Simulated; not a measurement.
Values are calculated unless marked as measured or tabulated.
Th, 90 electrons, occupied as [Rn] 6d2 7s2. Code: a radial shooting solver on a logarithmic mesh with Libxc functionals. Model: scalar-relativistic Kohn-Sham, Slater X-alpha with alpha = 0.952, spin-polarised, spherical densities, finite nucleus; open shells are filled with parallel spins first (spin-orbit coupling, left out, can overturn this in heavy ions); Fermi nuclear charge, rms radius 5.7848 fm.

Normalised radial functions P(r) = r R(r), r in bohr:

```
   r/bohr * 6p down (the largest magnitude, 0.815, reaches the edge; | marks zero)
 0.001715                             *
 0.002772                             *
 0.004444                             |*
 0.007182                             |*
  0.01161                             |  *
  0.01876                             |   *
  0.03031                             |     *
  0.04899                             |  *
  0.07917                         *   |
   0.1269                      *      |
   0.2051                             |    *
   0.3315                             |       *
   0.5357               *             |
   0.8657                         *   |
    1.399                             |                          *
    2.261                             |                    *
    3.625                             |    *
    5.858                             *
    9.467                             *
```

6p down: eigenvalue -25.255 eV, 4 radial nodes at r = 0.0610, 0.174, 0.401, 0.912 bohr, <r> = 1.81 bohr, 90 % of the charge inside 2.60 bohr.

Cost: the run behind this needed 0.31 s on one thread (processor not recorded).
